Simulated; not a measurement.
Consider the substitution at a C–C bond: `CCC(C)C(=O)O` + `CCC(C)O` → `CC[C@H](C)O[C@@H](C)CC` + `O=CO`.

Gas-phase electronic energies from the program, PBE0-D4/def2-TZVP geometries. CCSD(T)/CBS adds triple-zeta CCSD(T) − MP2 to the extrapolated MP2 energy (def2 sets, frozen cores). This one scheme is used for every species. One conformer a species, not always the lowest.

| species | CCSD(T)/CBS(def2) energy (Eh) |
| --- | --- |
| `CCC(C)C(=O)O` | -346.65959 |
| `CCC(C)O` | -233.41068 |
| `CC[C@H](C)O[C@@H](C)CC` | -390.44823 |
| `O=CO` | -189.60296 |

Problem. Work out ΔE.

Solution. ΔE = (-390.44823) + (-189.60296) − (-346.65959) − (-233.41068) = 0.01908 Eh = +0.52 eV.

Largest T1 diagnostic among the species: 0.016.

The D4 term adds −0.06 eV with B3LYP and −0.05 eV with PBE0; it sums over pairs of atoms, weighted by their polarisabilities, and B3LYP, whose exchange is more repulsive, gets the larger term. From BLYP to BHLYP (50 % exact exchange), in def2-TZVPP and without D4, ΔE moves by +0.05 eV. Leaving LDA and LC-ωPBE aside and taking each functional with its dispersion term where it has one, the values, not all of them listed here, spread over 0.15 eV, from BLYP-D4 to PBE-QIDH. LDA lies −0.03 eV from PBE without D4.

B3LYP here is the variant with VWN-RPA as its local correlation; programs differ in this.

Wall times of runs on species here (5 to 27 atoms): BLYP-D4/def2-TZVPP single point (4 runs), 1.2 to 4.1 s each on 2 to 4 threads, plus one NVIDIA H100 GPU for 2 of the runs; PBE0-D4/def2-TZVP vibrational analysis (2 runs), 51 s to 2.1 min each on 2 to 4 threads. They ran on various AMD EPYC and Intel Xeon processors. The hosts and some GPUs were shared with other jobs. The program was a development build.
